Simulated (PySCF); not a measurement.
H$_{6}$OP$_{2}$Si (SMILES O[SiH](P)P), singlet, geometry from GFN2-xTB; PySCF with B3LYP/6-31G, TDA.

Starting point, a job that works:

Here is a job for PySCF.
```python
from pyscf import gto, scf, dft, tdscf

mol = gto.M(
    atom='''
Si   -0.07042256   -0.43323453    0.42334271
O     0.48675998    0.30289822    1.76500240
P     1.48293384   -0.67787393   -1.20673359
P    -1.69159526    0.99406487   -0.16936522
H    -0.47789729   -1.80465615    0.76669405
H     1.27967382    0.02816468    2.21944408
H     1.60544119    0.67716404   -1.45235270
H     2.54734433   -0.66821166   -0.32216298
H    -2.09048580    0.25125380   -1.26854991
H    -2.64231867    0.41551912    0.65159223
''',
    basis='6-31g',
    verbose=4,
)

mf = dft.RKS(mol)
mf.xc = 'b3lyp'
mf.kernel()
td = mf.TDA()
td.nstates = 5
td.kernel()
td.analyze()
```

It converges to -1050.91866 Eh.

Edit:
```diff
 td = mf.TDA()
-td.nstates = 5
+td.nstate = 5
 td.kernel()
```

### Question
What happens when this is run?

### Answer
td.nstate is no attribute, so the default of three states ran. The run ends without an error and gives excitation energies of 5.86, 6.46, 7.01 eV, where the correct input gives 5.86, 6.46, 7.01, 7.08, 7.11 eV.

Edit:
```diff
 mf.xc = 'b3lyp'
+mf.max_cycle = 2
 mf.kernel()
```

### Question
Predict the outcome of the edited job.

### Answer
The response ran on an unconverged SCF. The run doesn't converge: `WARN: Ground state SCF is not converged`.

Edit:
```diff
 ''',
-    basis='6-31g',
+    basis='sto-3g',
 )
```

### Question
Predict the outcome of the edited job.

### Answer
A minimal basis was used for excited states. The run ends without an error and gives excitation energies of 7.82, 8.48, 8.91, 9.10, 9.45 eV, where the correct input gives 5.86, 6.46, 7.01, 7.08, 7.11 eV.
